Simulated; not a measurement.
Hf, configuration [Xe] 4f14 5d2 6s2.

Calculated with a radial shooting solver on a logarithmic mesh with Libxc functionals: Dirac Kohn-Sham, LDA (Slater exchange, Perdew-Wang correlation), spin-unpolarised, spherical densities, finite nucleus; open shells fill j = l - 1/2 first; Fermi nuclear charge, rms radius 5.347 fm.

Energy parts (eV):
total: -410527.10
kinetic: 458912.33
electron-nucleus: -1022472.75
Hartree: 161211.78
exchange-correlation: -8178.47

Orbitals (lengths in bohr, moments of r in powers of bohr; r(max) is where P^2 peaks):
orbital,occ.,eigenvalue (eV),<r^2>,r(max),<1/r>
1s1/2,2,-65121.98,0.0004959,0.01191,83.71
2s1/2,2,-11131.61,0.007593,0.06831,20.29
2p1/2,2,-10637.50,0.005436,0.05092,20.27
2p3/2,4,-9447.032,0.006642,0.05755,17.22
3s1/2,2,-2535.482,0.04978,0.1926,7.442
3p1/2,2,-2315.358,0.04576,0.1804,7.363
3p3/2,4,-2060.318,0.05244,0.1942,6.576
3d3/2,4,-1685.430,0.04083,0.1523,6.470
3d5/2,6,-1629.752,0.04266,0.1561,6.282
4s1/2,2,-509.8599,0.2481,0.4380,3.124
4p1/2,2,-419.6050,0.2569,0.4382,3.016
4p3/2,4,-361.0100,0.2937,0.4675,2.739
4d3/2,4,-212.1640,0.3247,0.4659,2.521
4d5/2,6,-201.4314,0.3390,0.4752,2.454
5s1/2,2,-66.7200,1.453,1.016,1.183
5p1/2,2,-41.0878,1.827,1.098,1.049
5p3/2,4,-33.2585,2.169,1.187,0.9498
4f5/2,6,-17.6746,0.5835,0.4510,1.934
4f7/2,8,-15.9274,0.6089,0.4564,1.903
6s1/2,2,-5.1870,13.52,2.883,0.3678
5d3/2,2,-3.0084,7.467,1.671,0.5526
5d5/2,0,-2.5616,8.354,1.736,0.5252

The highest occupied level is 5d3/2 at -3.008 eV. Summed over all electrons, <r^2> = 71.97 bohr^2, which gives a Langevin (diamagnetic) susceptibility term of -57 x 10^-6 cm^3/mol. For comparison, the ionisation energy in NIST's Atomic Spectra Database is 6.825 eV (measured). In exact Kohn-Sham theory the highest level is minus the ionisation energy, but local and semilocal functionals leave it too shallow, through self-interaction and a potential that decays too fast; potentials with the right tail come closer.

Beside tabulated values, note that spin-unpolarised runs miss the spin-polarisation part of the exchange energy of open shells.

Timing: the run behind this took 0.17 s on one thread (processor not recorded).
